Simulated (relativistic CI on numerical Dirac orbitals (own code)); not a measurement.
# Radial parameters of Fm⁵²⁺

These numbers are calculated, not measured: Dirac-Coulomb-Breit CI, separate exchange-only KLI orbitals for each configuration, model QED, unscaled Slater integrals (own radial code, finite nucleus).

Slater integrals F^k, G^k are unscaled and averaged over j, outside the closed core [Ar] 3d10; ζ comes from projecting the Hamiltonian with its Breit term on Σ l·s of the shell.

- 4s2.4p6.4d10.4f2: F^2(4f,4f) = 406130, F^4(4f,4f) = 266900, F^6(4f,4f) = 195910, ζ(4f) = 56024 cm⁻¹; <r>(4f) = 0.2631, <r^2>(4f) = 0.07843 (bohr units).
- 4s2.4p6.4d9.4f3: ζ(4d) = 261810, F^2(4f,4f) = 405560, F^4(4f,4f) = 266500, F^6(4f,4f) = 195620, F^2(4d,4f) = 352780, F^4(4d,4f) = 228640, G^1(4d,4f) = 348730, G^3(4d,4f) = 244240, G^5(4d,4f) = 180600, ζ(4f) = 55675 cm⁻¹; <r>(4d) = 0.2854, <r^2>(4d) = 0.09335, <r>(4f) = 0.2635, <r^2>(4f) = 0.07862 (bohr units).
- 4s2.4p5.4d10.4f3: ζ(4p) = 2.3279e+06, F^2(4f,4f) = 405540, F^4(4f,4f) = 266480, F^6(4f,4f) = 195600, F^2(4p,4f) = 359470, G^2(4p,4f) = 279340, G^4(4p,4f) = 206340, ζ(4f) = 55528 cm⁻¹; <r>(4p) = 0.2818, <r^2>(4p) = 0.09041, <r>(4f) = 0.2635, <r^2>(4f) = 0.07863 (bohr units).

Averages of the first 10 configurations, taken without configuration mixing, which lowers the lowest level and can move excited configurations by several eV; other configurations of the list can lie among them:

| Configuration | Parity | States | Average energy above the lowest level (eV) |
| --- | --- | --- | --- |
| 4s2.4p6.4d10.4f2 | even | 91 | 32.7 |
| 4s2.4p6.4d9.4f3 | odd | 3640 | 424.7 |
| 4s2.4p5.4d10.4f3 | even | 2184 | 921.3 |
| 4s2.4p6.4d10.4f.5s | odd | 28 | 590.6 |
| 4s2.4p6.4d10.4f.5p | even | 84 | 796.7 |
| 4s.4p6.4d10.4f3 | odd | 728 | 1406.3 |
| 4s2.4p6.4d10.5s2 | even | 1 | 1166.6 |
| 4s2.4p6.4d9.4f2.5s | even | 1820 | 977.9 |
| 4s2.4p6.4d10.4f.5d | odd | 140 | 1010.8 |
| 4s2.4p6.4d10.5s.5p | odd | 12 | 1368.3 |

The run behind this took 1.1 s of wall time on one thread (processor not recorded).
